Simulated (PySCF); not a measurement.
Radial density of Fm²⁺ (fermium, charge +2)

B3LYP, [Rn] 5f11 6d1, one real determinant (an excited configuration). All numbers are calculated (PySCF 2.14, the spin-free X2C one-electron Hamiltonian (Gaussian nucleus), in cc-pVDZ-X2C).

| r (bohr) | 4πr²ρ (e/bohr) | 4πr²(ρα − ρβ) |
| --- | --- | --- |
| 0.0111 | 137.6 | 0.0004 |
| 0.0187 | 136.9 | 0.0013 |
| 0.0314 | 196.1 | 0.0040 |
| 0.0529 | 171.7 | 0.0211 |
| 0.0889 | 184.7 | 0.1410 |
| 0.150 | 147.2 | 0.6621 |
| 0.252 | 147.4 | 0.7515 |
| 0.423 | 62.49 | 0.2052 |
| 0.712 | 45.93 | 3.1678 |
| 1.20 | 18.38 | 2.2704 |
| 2.01 | 4.485 | 0.7730 |
| 3.39 | 0.3406 | 0.2163 |
| 5.70 | 0.01010 | 0.0096 |
| 9.59 | 6.599e-05 | 0.0001 |

Densities and radii are taken from the X2C orbitals without a picture-change correction, which distorts them close to the nucleus.

⟨L²⟩ = 40.00 against 72 for a pure L term, so this real determinant mixes terms. Spin-orbit coupling, absent here, splits the open shell strongly.
